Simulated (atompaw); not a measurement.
# Varying the PAW (atompaw) potential for protactinium (Pa)

Base potential:

- Element: Pa (Z = 91)
- Generator: atompaw 4.2.0.5
- Type: PAW
- Functional: PBEsol
- Relativity: scalar-relativistic
- Frozen core: [Xe] 4f14 5d10
- Valence charge: 13
- Reference configuration: 5f2 6s2 6p6 6d1 7s2 7p0
- Partial waves: 6s (bound): rc 2.80 bohr; 7s (bound): rc 2.10 bohr; 6p (bound): rc 2.70 bohr; 7p (bound, empty): rc 3.00 bohr; 6d (bound): rc 3.00 bohr; 6d channel at 0.25 Ry: rc 3.00 bohr; 5f (bound): rc 3.00 bohr; 5f channel at 5.15 Ry: rc 3.00 bohr
- Local potential: bessel scheme, radius 2.90 bohr
- Core correction: smooth core density matched at 1.70 bohr
- Augmentation charge: besselshape compensation charge, radius 2.70 bohr; PAW radius 3.00 bohr; waves and projectors: custom polynom2 7 10 vanderbiltortho

Cutoffs, loose and tight: the cutoffs (Ry, on a coarse ladder) from which the occupation-weighted sum of valence levels, in a spherical-Bessel basis at the reference potential, stays within 10 and 1 mRy of its value at 400 Ry. They see the waves, projectors and local potential, not the compensation charge or the core. A dash means not determined.

```csv
change,outcome,"cutoff, loose","cutoff, tight",bound ghosts
base,generated,30 Ry,60 Ry,none
wave 5f (bound): rc 3.00 bohr becomes 5f (bound): rc 1.76 bohr,generated,50 Ry,230 Ry,none
wave 5f (bound): rc 3.00 bohr becomes 5f (bound): rc 2.10 bohr,generated,30 Ry,80 Ry,none
wave 5f (bound): rc 3.00 bohr becomes 5f (bound): rc 2.22 bohr,generated,30 Ry,70 Ry,none
wave 5f (bound): rc 3.00 bohr becomes 5f (bound): rc 2.40 bohr,generated,35 Ry,70 Ry,none
wave 5f (bound): rc 3.00 bohr becomes 5f (bound): rc 2.56 bohr,generated,35 Ry,80 Ry,none
wave 5f (bound): rc 3.00 bohr becomes 5f (bound): rc 2.76 bohr,generated,35 Ry,70 Ry,none
wave 5f (bound): rc 3.00 bohr becomes 5f (bound): rc 2.92 bohr,generated,30 Ry,70 Ry,none
```

Q: What comes out with this change to the base: wave 5f (bound): rc 3.00 bohr becomes 5f (bound): rc 1.94 bohr?

A: outcome: generated; cutoff, loose: 35 Ry; cutoff, tight: 110 Ry; bound ghosts: none.

Q: What comes out with this change to the base: wave 5f (bound): rc 3.00 bohr becomes 5f (bound): rc 1.62 bohr?

A: outcome: generated; cutoff, loose: 160 Ry; cutoff, tight: 300 Ry; bound ghosts: none.

Time and hardware: 10 timed runs behind this took 7.4 to 7.6 s of wall time each (median 7.4 s), on one thread (processor not recorded).
